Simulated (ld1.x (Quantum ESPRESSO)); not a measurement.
## Before and after: TM potential for polonium

Po (Z = 84), norm-conserving Troullier–Martins (Kleinman–Bylander form), made with ld1.x (Quantum ESPRESSO) 7.5 (BLYP, scalar-relativistic). Core [Xe] 4f14 5d10, reference 6s2 6p4. Waves: 6s (bound): rc 1.45 bohr; 6p (bound): rc 2.10 bohr. Local part: all-electron potential smoothed inside 1.10 bohr (lloc = -1). Core correction: none.

All-electron outer shells of the reference configuration (BLYP, scalar-relativistic, ld1.x):

```json
{"shell": "5p", "level (eV)": "-105.95", "outermost node (bohr)": "0.47", "outermost maximum (bohr)": "0.83"}
{"shell": "5d", "level (eV)": "-32.99", "outermost node (bohr)": "0.50", "outermost maximum (bohr)": "0.99"}
{"shell": "6s", "level (eV)": "-16.80", "outermost node (bohr)": "0.96", "outermost maximum (bohr)": "1.79"}
{"shell": "6p", "level (eV)": "-5.48", "outermost node (bohr)": "1.11", "outermost maximum (bohr)": "2.30"}
```

Change: core correction a·sin(br)/r model core inside 1.48 bohr.

Cutoffs: the cutoffs (Ry, on a coarse ladder) from which the occupation-weighted sum of valence levels, in a spherical-Bessel basis at the reference potential, stays within 10 and 1 mRy of its value at 400 Ry; they do not see the model core or the augmentation charge, which bear on the density cutoff. Errors are all-electron minus pseudo energies relative to the spin-unpolarised reference configuration.

Problem. How do hardness, ghosts and transferability respond?

Solution. The potential gets neither clearly harder nor softer (55 Ry and 160 Ry → 55 Ry and 160 Ry); both files keep a bound ghost (d, p, s); of the 6 tests that both files solve, the error grows in 1 and shrinks in 4 by more than 15 % and 0.3 meV (median size 28.9 → 36.6 meV). A model core, the more so a compact one, raises the density cutoff, which this test does not measure.

```csv
quantity,base,changed
"cutoff, loose",55 Ry,55 Ry
"cutoff, tight",160 Ry,160 Ry
bound ghosts,"s, p, d","s, p, d"
tests with a reliable result,6 of 7,6 of 7
"error for 6s2 6p3, meV [ΔE 9.08 eV]",+9.5,-7.7
"error for 6s2 6p2, meV [ΔE 25.99 eV]",+65,-40
"error for 6s0 6p6, meV [ΔE 23.34 eV]",+233,-139
"error for 6s1 6p5, meV [ΔE 11.50 eV]",+37,-33
"error for 6s2 6p4.3, meV [ΔE -1.34 eV]",+1.4,+0.6
"error for 6s1 6p4, meV [ΔE 21.25 eV]",+21,-49
s: phases at 2.31 bohr within 0.05 rad from the reference energy up to (Ry; the scan ends near 5),0.2,0.2
p: phases at 2.31 bohr within 0.05 rad from the reference energy up to (Ry; the scan ends near 5),2.6,2.6
```

 A true bound ghost makes a file unfit for plane-wave use even where its test errors are small: the radial tests pick states by their node count and pass the ghost by.

The phases are scanned on a grid, which can step over a narrow ghost, so a range of agreement may be shorter than given.

Of two timed runs behind this, the shorter took 3.3 s of wall time and the longer 4.5 s, on one thread (processor not recorded).
